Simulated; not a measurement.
`[CH3][SnH]([OH])[F]` + `[F][Zn][CH2]Cl` → `[OH][SnH]([F])[CH2]Cl` + `[CH3][Zn][F]`  (redistribution)

Gas-phase electronic energies from the program, PBE0-D4/def2-TZVP geometries. CBS: MP2 limit from def2 TZ/QZ plus the TZ coupled-cluster correction, frozen cores. Functionals use def2-TZVPP. Elements past krypton have def2 core potentials. For Sn outer-core shells are correlated without core-valence functions, which leaves a few kJ/mol of doubt a bond. Scalar relativity is left out up to krypton. Each species was taken in one conformer, which may not be the lowest.

`[CH3][SnH]([OH])[F]`:

Cartesian coordinates in Å:
```
C 0.906 0.164 -1.034
Sn -0.753 0.232 0.284
O -0.241 -0.132 2.134
F -1.836 -1.279 -0.228
H 0.574 0.355 -2.054
H 1.643 0.912 -0.742
H 1.353 -0.829 -0.981
H -1.777 1.585 0.353
H 0.131 -1.008 2.267
```

`[F][Zn][CH2]Cl`:

Cartesian coordinates in Å:
```
F 2.322 -1.676 0.815
Zn 0.909 -0.740 0.385
C -0.631 0.307 -0.105
Cl -0.118 1.599 -1.235
H -1.092 0.793 0.754
H -1.390 -0.285 -0.614
```

`[OH][SnH]([F])[CH2]Cl`:

Z-matrix (Å, degrees):
```
Sn
F 1 1.923
C 1 2.149 2 102.9
O 1 1.943 2 106.9 3 -115.3
H 1 1.695 2 106.4 3 129.6
Cl 3 1.778 1 109.7 2 -93.8
H 3 1.089 1 109.1 2 24.5
H 3 1.088 1 112.0 2 146.1
H 4 0.962 1 112.0 2 82.6
```

`[CH3][Zn][F]`:

```xyz
6

C    -0.626   -0.180    0.352
Zn    0.991    0.285   -0.557
F     2.475    0.712   -1.392
H    -0.909    0.610    1.050
H    -1.438   -0.319   -0.364
H    -0.493   -1.108    0.912
```

| level | ΔE (kcal/mol) | difference from CCSD(T)/CBS |
| --- | --- | --- |
| PBE-D4 | -0.1 | -0.7 |
| r2SCAN-D4 | 0.3 | -0.3 |
| r2SCAN0-D4 | 0.6 | 0.0 |
| ωB97X-V | 0.6 | 0.0 |
| B2PLYP | 0.7 | 0.1 |
| PBE-QIDH | 0.8 | 0.2 |
| revPBE | 0.8 | 0.2 |
| PBE0 | 0.8 | 0.2 |
| r2SCANh | 0.5 | -0.1 |
| BHLYP | 1.4 | 0.8 |
| CAM-B3LYP | 0.9 | 0.3 |
| CCSD/def2-SVP | 0.5 | -0.1 |
| HF/def2-TZVPP | 2.8 | 2.2 |
| CCSD/def2-TZVPP | 1.0 | 0.4 |
| HF/CBS(def2) | 3.0 | 2.4 |
| MP2/CBS(def2) | 0.3 | -0.3 |
| CCSD(T)/CBS | 0.6 | 0 |

Largest T1 diagnostic among the species: 0.016.

Leaving LDA and LC-ωPBE aside and taking each functional with its dispersion term where it has one, the values, not all of them listed here, spread over 0.9 kcal/mol, from PBE-D4 to BHLYP-D4. LDA lies −1.1 kcal/mol from PBE without D4. In def2-TZVPP, CCSD(T) changes the Hartree–Fock value by −2.3 kcal/mol (the triples alone add −0.4 kcal/mol) and MP2 by −2.7 kcal/mol.

Wall times of runs on species here (6 to 9 atoms): PBE-D4/def2-TZVPP single point (4 runs), 0.95 to 2.5 s each; PBE0-D4/def2-TZVPP single point (4 runs), 0.75 to 3.4 s each; r2SCAN-D4/def2-TZVPP single point (4 runs), 1.4 to 5.5 s each; wB97X-V/def2-TZVPP single point (4 runs), 2.3 to 8.5 s each; PBE0-D4/def2-TZVP relaxation (4 runs), 5.5 to 36 s each; CCSD(T)/def2-TZVPP single point (2 runs), 60 s to 4.4 min each. They ran on 4 threads of Arm Neoverse V1 or Intel Xeon 6975P-C (where recorded). Some hosts were shared with other jobs. The program was a development build.
